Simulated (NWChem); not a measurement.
```json
[
 {"": "A", "SMILES": "[O+]#[C-]->[Cu][F]", "formula": "CCuFO", "geometry optimised at": "PBE0/def2-SVP"},
 {"": "B", "SMILES": "[NH2][Mg][OH]", "formula": "MgNH3O", "geometry optimised at": "PBE0/def2-SVP"},
 {"": "C", "SMILES": "O[SiH](S)S", "formula": "SiH4S2O", "geometry optimised at": "PBE0/def2-SVP"},
 {"": "D", "SMILES": "C#CBCl", "formula": "C2H2BCl", "geometry optimised at": "PBE0/def2-SVP"}
]
```

Rank by dipole moment, lowest first, as NWChem gives it at TPSS/pcseg-2. Flexible species stand in one conformer each, which need not be the lowest.

B (0.37 D), D (1.54 D), C (2.69 D), A (3.82 D)
